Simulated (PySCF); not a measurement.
AlF4 (SMILES [F][Al-]([F])([F])[F]), charge -1, singlet, geometry from GFN2-xTB (such geometries of metal compounds can be far from the true shape). Base run: DF-R2SCAN/aug-cc-pVDZ (PySCF).

The PySCF input:
```python
from pyscf import gto, scf, dft
import numpy

mol = gto.M(
    atom='''
Al   -0.000000    0.000000   -0.000000
F     1.586799   -0.299633   -0.476104
F     0.000013    0.796178    1.483404
F    -0.759757    0.962559   -1.153531
F    -0.827055   -1.459103    0.146232
''',
    basis='aug-cc-pvdz',
    charge=-1,
    spin=0,
    verbose=4,
)
print('smallest overlap eigenvalue', numpy.linalg.eigvalsh(mol.intor('int1e_ovlp'))[0])

mf = dft.RKS(mol)
mf.xc = 'r2scan'
mf = mf.density_fit(auxbasis='def2-universal-jkfit')
mf.kernel()
mf.analyze()
```

Each row names what was changed in the base input (with any setting that the change needs). In the remove_linear_dep_ rows the trigger `lindep` was set to the same value as the threshold, as in `scf.addons.remove_linear_dep_(mf, threshold=1e-3, lindep=1e-3)`.

```
change                                            ΔE vs base (mEh)  basis functions  orbitals kept  SCF cycles        outcome
------------------------------------------------  ----------------  ---------------  -------------  ----------  -------------
base                                                         0.000              119            119           9      converged
remove_linear_dep_ threshold = 1e-5                          0.000              119            119           9      converged
remove_linear_dep_ threshold = 1e-3                              -              119              -          50  not converged
uncontracted = on (with basis='unc-aug-cc-pvdz')               [?]              [?]            [?]           9      converged
remove_linear_dep_ threshold = 1e-2                              -              119              -          50  not converged
remove_linear_dep_ threshold = 1e-8                          0.000              119            119           9      converged
remove_linear_dep_ threshold = 1e-6                          0.000              119            119           9      converged
cart = on                                                      [?]              [?]            [?]           9      converged
remove_linear_dep_ threshold = 1e-4                          0.000              119            119           9      converged
```

Problem. Fill in the missing entries.

Solution. 
- uncontracted = on (with basis='unc-aug-cc-pvdz'), ΔE vs base (mEh): -14.341
- uncontracted = on (with basis='unc-aug-cc-pvdz'), basis functions: 190
- uncontracted = on (with basis='unc-aug-cc-pvdz'), orbitals kept: 190
- cart = on, ΔE vs base (mEh): -6.155
- cart = on, basis functions: 129
- cart = on, orbitals kept: 129
